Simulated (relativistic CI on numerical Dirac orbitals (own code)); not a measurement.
Electric-dipole transitions in Ds⁹⁹⁺

Computed by Dirac-Coulomb-Breit CI, orbitals from a KLI potential per configuration, model QED (radiative potential, 1s self-energy scaled to tabulated hydrogen-like ionisation energies), unscaled Slater integrals (own radial code, finite nucleus).

Configuration list (outside the closed core [Ne]): 3s, 3p, 3d, 4s, 4p, 4d, 4f, 5s, 5p, 5d, 5f, 5g, 6s, 6p, 6d, 7s, 7p. Levels of other configurations are missing.

```csv
λ vac (Å),Lower,Upper,A (s⁻¹),log gf,S velocity/length
1.1571,3p 2P°_3/2 [3],5d 2D_5/2 [17],3.59e+14,-0.36,0.99
1.1880,3d 2D_3/2 [4],5f 2F°_5/2 [18],5.00e+14,-0.20,1.00
1.2249,3p 2P°_1/2 [2],4d 2D_3/2 [9],3.77e+14,-0.47,0.99
1.2436,3d 2D_5/2 [5],5f 2F°_7/2 [19],4.79e+14,-0.05,1.00
1.6388,3p 2P°_3/2 [3],4d 2D_5/2 [10],6.81e+14,0.22,0.99
1.6954,3d 2D_3/2 [4],4f 2F°_5/2 [11],1.40e+15,0.56,1.00
1.7983,3d 2D_5/2 [5],4f 2F°_7/2 [12],1.40e+15,0.73,1.00
2.0751,3p 2P°_3/2 [3],4s 2S_1/2 [6],4.54e+14,-0.23,1.00
3.5548,4p 2P°_3/2 [8],5d 2D_5/2 [17],1.33e+14,0.18,1.00
3.6476,4d 2D_3/2 [9],5f 2F°_5/2 [18],2.44e+14,0.47,1.00
3.8430,4d 2D_5/2 [10],5f 2F°_7/2 [19],2.58e+14,0.66,1.00
3.9019,4f 2F°_5/2 [11],5g 2G_7/2 [20],4.23e+14,0.89,1.00
3.9884,4f 2F°_7/2 [12],5g 2G_9/2 [21],4.25e+14,1.01,1.00
4.0193,3p 2P°_1/2 [2],3d 2D_3/2 [4],8.81e+13,-0.07,1.02
4.0262,3s 2S_1/2 [1],3p 2P°_3/2 [3],1.17e+14,0.06,1.00
4.6037,4p 2P°_3/2 [8],5s 2S_1/2 [13],1.44e+14,-0.04,1.00
6.5805,5p 2P°_3/2 [15],6d 2D_5/2 [26],3.78e+13,0.17,1.00
8.6542,5p 2P°_3/2 [15],6s 2S_1/2 [22],5.58e+13,0.10,1.00
9.9014,4s 2S_1/2 [6],4p 2P°_3/2 [8],2.75e+13,0.21,1.01
9.9417,4p 2P°_1/2 [7],4d 2D_3/2 [9],2.48e+13,0.17,1.01
14.590,6p 2P°_3/2 [24],7s 2S_1/2 [27],2.49e+13,0.20,1.00
15.084,3p 2P°_3/2 [3],3d 2D_5/2 [5],2.23e+12,-0.34,1.07
19.887,5s 2S_1/2 [13],5p 2P°_3/2 [15],8.74e+12,0.32,1.01
19.980,5p 2P°_1/2 [14],5d 2D_3/2 [16],8.37e+12,0.30,1.00
35.094,6s 2S_1/2 [22],6p 2P°_3/2 [24],3.41e+12,0.40,1.01
35.246,6p 2P°_1/2 [23],6d 2D_3/2 [25],3.35e+12,0.40,1.01
36.613,4p 2P°_3/2 [8],4d 2D_5/2 [10],6.68e+11,-0.09,1.00
56.635,7s 2S_1/2 [27],7p 2P°_3/2 [29],1.53e+12,0.47,1.02
72.433,5p 2P°_3/2 [15],5d 2D_5/2 [17],2.38e+11,0.05,1.00
126.30,6p 2P°_3/2 [24],6d 2D_5/2 [26],9.88e+10,0.15,1.00
```

Terms are leading LS components. Brackets give the number of a level in order of energy, since labels repeat. The list gives strong lines, with weight on those to low levels. Levels whose partners in the same complex of configurations lie outside the list can be far off, and so can their lines. Rates are taken at the computed energies, electric ones in the length gauge. A velocity-to-length ratio far from 1 marks an uncertain rate.

At this charge energies of transitions that change n are usually good to better than 1 %, and those within a shell (Δn = 0) to a few per cent.

(1) From the table, what is the radiative lifetime of 5d 2D_5/2?

Answers

(1) The listed rates from this level add up to about 4.92e+14 s⁻¹, 97 % of its decay; with all channels τ = 1.98e-15 s.

Timing: the run behind this took 1.5 s of wall time on one thread (processor not recorded).
